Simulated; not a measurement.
Polarisabilities and homonuclear dispersion coefficients (atomic units). Code: a radial shooting solver on a logarithmic mesh with Libxc functionals. Model: scalar-relativistic Kohn-Sham, PBE, spin-polarised, spherical densities, finite nucleus; open shells are filled with parallel spins first; Fermi nuclear charge, rms radius of each element as measured or else 0.836 A^(1/3) + 0.57 fm. Response by self-consistent Sternheimer equations with the Hartree and adiabatic LDA kernel, the relativistic mass of each level held fixed and spin-orbit coupling left out. For heavy and open-shell atoms this level of theory can miss by tens of per cent. "Uncoupled" leaves out the induced potential. Quadrupole and octupole values are given only where no p, d or f shell is open.

species      configuration  alpha1 (bohr^3)  alpha1, uncoupled  alpha2 (bohr^5)  alpha3 (bohr^7)      C6     C8  recommended alpha1
Ge       [Ar] 3d10 4s2 4p2            45.60              63.17                -                -   392.3      -            40 +/- 1
Ge+      [Ar] 3d10 4s2 4p1            18.73              29.37                -                -   107.6      -                   -
Ge2+         [Ar] 3d10 4s2            10.05              17.43            30.08            168.5   38.98  712.6                   -
Ge3+         [Ar] 3d10 4s1            5.761              7.683            11.30            49.29   14.00  175.4                   -
Ge4+             [Ar] 3d10           0.8781              1.059            1.349            2.875   1.679  10.98                   -
Ge5+              [Ar] 3d9           0.5989             0.7158                -                -   1.010      -                   -
Ge6+              [Ar] 3d8           0.4391             0.5267                -                -  0.6572      -                   -

Recommended values: Schwerdtfeger and Nagle, table of static dipole polarisabilities (2023 update), measured or computed.

Run times: 7 timed runs behind this took 0.5 to 0.74 s of wall time each (median 0.56 s), on one thread (processor not recorded).
